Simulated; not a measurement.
Born–Oppenheimer molecular dynamics of BrH5Sn (7 atoms, charge 0, multiplicity 1). It starts at the highest image of a converged band, a first-order saddle point between two minima.

Theory: RKS PBE0/def2-SVP.

```json
{"ensemble": "NVE (velocity Verlet)", "time step": "0.5 fs", "steps asked": "200", "starting velocities drawn for": "300 K", "seed": "11977"}
```

Frames 0.5 fs apart, positions in Å, forces in eV/Å.

Velocities at 75 fs (Å/ps):

```
Sn -3.73 -0.32 2.38
H 52.41 -10.52 87.65
H 14.70 -3.77 -49.33
H -40.30 1.96 -12.34
H -14.12 8.46 -24.76
Br 5.08 0.22 -4.63
H 23.97 23.67 85.49
```

```xyz
7
Properties=species:S:1:pos:R:3:forces:R:3 time_fs=75 energy_less_start_eV=-1.393 T=2455
Sn -0.442 -0.005 -0.061 4.41 -0.01 -1.32
H 2.301 0.177 6.937 -0.62 0.53 -0.04
H 1.096 -0.178 0.926 -1.23 0.10 -0.43
H -0.279 1.520 -0.835 -0.12 -0.11 -0.07
H -0.433 -1.351 -1.116 -0.12 0.05 -0.09
Br -2.415 -0.004 1.119 -2.94 -0.02 1.92
H 1.705 0.688 6.900 0.62 -0.53 0.04
7
Properties=species:S:1:pos:R:3:forces:R:3 time_fs=75.5 energy_less_start_eV=-1.357 T=2400
Sn -0.444 -0.005 -0.059 4.47 -0.02 -1.55
H 2.326 0.173 6.981 -1.05 0.91 -0.07
H 1.102 -0.180 0.901 -1.20 0.10 -0.37
H -0.299 1.521 -0.841 -0.11 -0.14 -0.04
H -0.440 -1.347 -1.128 -0.12 0.09 -0.05
Br -2.413 -0.004 1.117 -3.04 -0.04 2.00
H 1.718 0.699 6.942 1.05 -0.91 0.07
7
Properties=species:S:1:pos:R:3:forces:R:3 time_fs=76 energy_less_start_eV=-1.323 T=2348
Sn -0.446 -0.005 -0.058 4.50 -0.02 -1.79
H 2.349 0.170 7.024 -1.31 1.14 -0.08
H 1.105 -0.181 0.875 -1.14 0.10 -0.29
H -0.320 1.522 -0.848 -0.09 -0.16 -0.02
H -0.448 -1.342 -1.141 -0.12 0.13 0.00
Br -2.410 -0.003 1.115 -3.15 -0.05 2.09
H 1.733 0.708 6.986 1.31 -1.14 0.08
7
Properties=species:S:1:pos:R:3:forces:R:3 time_fs=76.5 energy_less_start_eV=-1.301 T=2315
Sn -0.448 -0.005 -0.057 4.50 -0.02 -2.03
H 2.369 0.171 7.068 -1.40 1.23 -0.09
H 1.105 -0.182 0.848 -1.06 0.09 -0.21
H -0.341 1.522 -0.854 -0.07 -0.18 0.01
H -0.455 -1.337 -1.153 -0.12 0.16 0.05
Br -2.408 -0.003 1.112 -3.26 -0.06 2.18
H 1.752 0.715 7.029 1.40 -1.23 0.09
7
Properties=species:S:1:pos:R:3:forces:R:3 time_fs=77 energy_less_start_eV=-1.296 T=2306
Sn -0.449 -0.005 -0.056 4.48 -0.02 -2.28
H 2.386 0.174 7.111 -1.32 1.17 -0.08
H 1.103 -0.184 0.821 -0.96 0.09 -0.11
H -0.362 1.521 -0.861 -0.04 -0.19 0.03
H -0.463 -1.332 -1.166 -0.12 0.19 0.09
Br -2.406 -0.003 1.110 -3.36 -0.07 2.27
H 1.774 0.718 7.072 1.32 -1.17 0.08
7
Properties=species:S:1:pos:R:3:forces:R:3 time_fs=77.5 energy_less_start_eV=-1.301 T=2314
Sn -0.451 -0.006 -0.055 4.42 -0.01 -2.54
H 2.399 0.180 7.154 -1.08 0.97 -0.07
H 1.098 -0.184 0.793 -0.82 0.08 0.00
H -0.383 1.521 -0.867 -0.02 -0.21 0.05
H -0.472 -1.327 -1.178 -0.11 0.22 0.14
Br -2.404 -0.003 1.108 -3.47 -0.08 2.35
H 1.798 0.718 7.115 1.08 -0.97 0.07
7
Properties=species:S:1:pos:R:3:forces:R:3 time_fs=78 energy_less_start_eV=-1.308 T=2322
Sn -0.452 -0.006 -0.054 4.34 0.01 -2.79
H 2.410 0.188 7.197 -0.67 0.61 -0.04
H 1.092 -0.185 0.766 -0.66 0.06 0.12
H -0.404 1.519 -0.873 0.00 -0.22 0.07
H -0.480 -1.320 -1.190 -0.11 0.23 0.17
Br -2.401 -0.003 1.106 -3.57 -0.09 2.43
H 1.826 0.717 7.159 0.67 -0.61 0.04
7
Properties=species:S:1:pos:R:3:forces:R:3 time_fs=78.5 energy_less_start_eV=-1.300 T=2309
Sn -0.453 -0.006 -0.053 4.22 0.03 -3.05
H 2.419 0.198 7.240 -0.11 0.10 -0.01
H 1.083 -0.186 0.739 -0.47 0.05 0.25
H -0.425 1.518 -0.879 0.03 -0.22 0.08
H -0.489 -1.314 -1.201 -0.11 0.25 0.20
Br -2.400 -0.003 1.105 -3.66 -0.10 2.51
H 1.855 0.713 7.203 0.11 -0.10 0.01
7
Properties=species:S:1:pos:R:3:forces:R:3 time_fs=79 energy_less_start_eV=-1.269 T=2261
Sn -0.454 -0.006 -0.052 4.07 0.05 -3.30
H 2.428 0.208 7.282 0.56 -0.52 0.04
H 1.074 -0.186 0.712 -0.26 0.03 0.38
H -0.446 1.515 -0.885 0.05 -0.22 0.10
H -0.498 -1.306 -1.212 -0.10 0.25 0.23
Br -2.398 -0.003 1.103 -3.75 -0.11 2.59
H 1.884 0.710 7.247 -0.56 0.52 -0.04
7
Properties=species:S:1:pos:R:3:forces:R:3 time_fs=79.5 energy_less_start_eV=-1.215 T=2179
Sn -0.455 -0.006 -0.052 3.90 0.08 -3.54
H 2.438 0.217 7.325 1.21 -1.12 0.08
H 1.064 -0.186 0.686 -0.03 0.01 0.52
H -0.467 1.513 -0.890 0.07 -0.22 0.11
H -0.508 -1.298 -1.223 -0.10 0.25 0.25
Br -2.396 -0.003 1.101 -3.84 -0.12 2.66
H 1.912 0.708 7.291 -1.21 1.12 -0.08
7
Properties=species:S:1:pos:R:3:forces:R:3 time_fs=80 energy_less_start_eV=-1.157 T=2092
Sn -0.457 -0.006 -0.051 3.70 0.12 -3.77
H 2.451 0.223 7.368 1.64 -1.55 0.11
H 1.054 -0.187 0.662 0.22 -0.02 0.65
H -0.487 1.509 -0.896 0.10 -0.21 0.12
H -0.517 -1.290 -1.233 -0.10 0.24 0.26
Br -2.395 -0.003 1.099 -3.93 -0.13 2.73
H 1.937 0.708 7.334 -1.64 1.55 -0.11
7
Properties=species:S:1:pos:R:3:forces:R:3 time_fs=80.5 energy_less_start_eV=-1.115 T=2028
Sn -0.457 -0.007 -0.050 3.50 0.16 -3.98
H 2.468 0.225 7.411 1.69 -1.62 0.11
H 1.045 -0.187 0.639 0.47 -0.04 0.78
H -0.508 1.506 -0.901 0.13 -0.20 0.12
H -0.527 -1.281 -1.242 -0.09 0.22 0.27
Br -2.393 -0.003 1.098 -4.00 -0.14 2.80
H 1.958 0.712 7.378 -1.69 1.62 -0.11
```

Of the whole run (100 fs, mean temperature of the second half 2339 K): The conserved energy stayed within 0.27 meV per atom of its start (net change 0.13 meV per atom), so the integration is sound. The kinetic energy rose, since the run started high on the potential surface and went downhill. It ends in pieces (BrH3Sn + H2), so much of that is their flight and rotation, not heat. A run of 0.1 ps of so small a system gives no equilibrium averages. The orbitals stay closed-shell, which can raise the energy where a bond breaks towards radicals; this wasn't checked here.

Run time: 6.7 min on 1 thread of Intel(R) Xeon(R) 6975P-C (Granite Rapids), on a shared host, peak memory 0.23 GiB.
